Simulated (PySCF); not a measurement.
C7H8NP.
Geometry (GFN2-xTB, Å), atoms numbered from 1 in this order:
```xyz
17
C7H8NP angstrom
C      3.622   -0.612   -0.462
C      2.715    0.207    0.056
C      1.273    0.055   -0.089
N      0.555    0.985    0.511
C     -0.760    1.017    0.495
C     -1.597    0.102   -0.140
C     -3.084    0.269   -0.081
C     -1.057   -0.965   -0.839
P      0.631   -1.306   -1.020
H      4.677   -0.452   -0.324
H      3.336   -1.473   -1.047
H      3.009    1.069    0.641
H     -1.195    1.849    1.039
H     -3.471    0.524   -1.067
H     -3.561   -0.659    0.231
H     -3.360    1.058    0.614
H     -1.740   -1.657   -1.321
```

Computed with TDDFT wB97X-D/def2-SVPD, vertical, gas phase, core orbitals frozen in the response in PySCF 2.14.0, density-fitted response routines. GFN2-xTB frequencies show an imaginary mode (32i cm⁻¹), so this geometry is no minimum at that level.

Ground-to-excited transition dipoles (e·a0, same axes as the geometry; the sign carries no meaning), for the states with f of 0.002 or more among the lowest 8:

```json
{"state": "S1", "E (eV)": "3.746", "μx": "-0.005", "μy": "-0.117", "μz": "0.179"}
{"state": "S2", "E (eV)": "4.155", "μx": "-0.581", "μy": "-0.454", "μz": "-0.320"}
{"state": "S3", "E (eV)": "4.165", "μx": "0.008", "μy": "-0.070", "μz": "0.125"}
{"state": "S4", "E (eV)": "4.518", "μx": "-1.319", "μy": "0.047", "μz": "-0.013"}
{"state": "S5", "E (eV)": "5.461", "μx": "0.006", "μy": "-0.143", "μz": "0.209"}
{"state": "S6", "E (eV)": "5.792", "μx": "1.847", "μy": "-0.599", "μz": "-0.345"}
{"state": "S8", "E (eV)": "6.215", "μx": "-0.461", "μy": "0.455", "μz": "0.283"}
```

**Question.** What oscillator strength does each state have?

**Answer.** f = (2/3) ΔE |μ|² with ΔE in hartree (27.2114 eV).

| state | \|μ\|² (au) | \|μ\| (D) | f |
| --- | --- | --- | --- |
| S1 | 0.046 | 0.54 | 0.004 |
| S2 | 0.646 | 2.04 | 0.066 |
| S3 | 0.021 | 0.36 | 0.002 |
| S4 | 1.743 | 3.36 | 0.193 |
| S5 | 0.064 | 0.64 | 0.009 |
| S6 | 3.888 | 5.01 | 0.552 |
| S8 | 0.500 | 1.80 | 0.076 |

**Question.** Which bond between heavy atoms lies closest to the direction of the S6 transition dipole?

**Answer.** C8–P9, at 8° from it; next C6–C7 at 14°.

**Question.** What angle do the transition dipoles of S2 and S4 make?

**Answer.** |cos θ| = |μa·μb| / (|μa| |μb|) = 0.71, so θ ≈ 45° (taken between 0 and 90°, since the signs are arbitrary).

**Question.** What peak molar absorption coefficient would the strongest computed level give as a lone Gaussian band 0.5 eV wide at half height?

**Answer.** ε(max) = 2.175×10⁸ f / FWHM, with the width in cm⁻¹. S6: 2.175×10⁸ × 0.5517 / 4033 ≈ 30000 L mol⁻¹ cm⁻¹.

One conformer stands for the species.

Timing: the TDDFT wB97X-D/def2-SVPD run behind this (17 atoms in its input) needed 3 min on one thread (processor not recorded).
